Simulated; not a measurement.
`CO[BH][ZnH]` + `CCO[SiH3]` → `CBOC` + `[SiH3]O[CH2][ZnH]`  (redistribution)

Calculated with an electronic-structure code (gas phase, PBE0-D4/def2-TZVP geometries, no zero-point term in ΔE). CCSD(T)/CBS is the MP2 limit (def2-TZVPP, def2-QZVPP) plus CCSD(T) − MP2 in def2-TZVPP, frozen cores. Functionals use def2-TZVPP. Scalar relativity is left out up to krypton. Each species was taken in one conformer, which may not be the lowest.

| level | ΔE (kcal/mol) |
| --- | --- |
| B2PLYP | -8.2 |
| PBE-QIDH | -8.1 |
| RPA@PBE/def2-TZVPP | -6.9 |
| SCS-MP2/def2-TZVPP | -8.2 |

Question: What does CCSD(T)/CBS give? (Estimate.)

Answer: Computed: -7.9 kcal/mol. The listed levels differ from it by -0.3, -0.2, 1.0, -0.3 kcal/mol.

Largest T1 diagnostic among the species: 0.016.

Leaving LDA and LC-ωPBE aside and taking each functional with its dispersion term where it has one, the values, not all of them listed here, spread over 1.3 kcal/mol, from r2SCAN-D4 to revPBE-D4. At CCSD(T), def2-SVP lies +2.0 kcal/mol from the extrapolated value and def2-TZVPP +0.1 kcal/mol.

Wall-clock times of runs on species here (9 to 12 atoms): revPBE-D4/def2-TZVPP single point (4 runs), 1.6 to 2.9 s each; PBE0-D4/def2-TZVP vibrational analysis (4 runs), 85 s to 2.5 min each. They ran on 2 to 4 threads of Arm Neoverse V1 or Arm Neoverse V2 (where recorded). Some hosts were shared, and the program was a development build.
